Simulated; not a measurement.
All-electron atom: Th LXIV in [Ar] 3d9 (the NIST ground configuration).

Calculated with a radial shooting solver on a logarithmic mesh with Libxc functionals: Dirac Kohn-Sham, PBE, spin-unpolarised, spherical densities, finite nucleus; open shells fill j = l - 1/2 first; Fermi nuclear charge, rms radius 5.7848 fm.

Energy parts (eV):
part                       energy
total                  -623609.82
kinetic                 769843.14
electron-nucleus      -1477196.59
Hartree                  91992.70
exchange-correlation     -8249.07

Orbitals (lengths in bohr, moments of r in powers of bohr; r(max) is where P^2 peaks):
orbital	occ.	eigenvalue (eV)	<r^2>	r(max)
1s1/2	2	-113791.3	0.0002786	0.008452
2s1/2	2	-24337.86	0.004094	0.05013
2p1/2	2	-23642.65	0.002828	0.03594
2p3/2	4	-20185.58	0.003979	0.04458
3s1/2	2	-8846.957	0.02531	0.1396
3p1/2	2	-8542.452	0.02264	0.1291
3p3/2	4	-7702.496	0.02800	0.1455
3d3/2	4	-7235.219	0.02077	0.1115
3d5/2	5	-7058.300	0.02218	0.1159
4s1/2	0	-4469.340	0.09472	0.2899
4p1/2	0	-4336.163	0.09148	0.2832
4p3/2	0	-4032.643	0.1062	0.3077

The highest occupied level is 3d5/2 at -7058.3 eV. The electron density at the nucleus is 5.168e+06 e/bohr^3.

Cost: the calculation behind this took 0.06 s of wall time on one thread (processor not recorded).
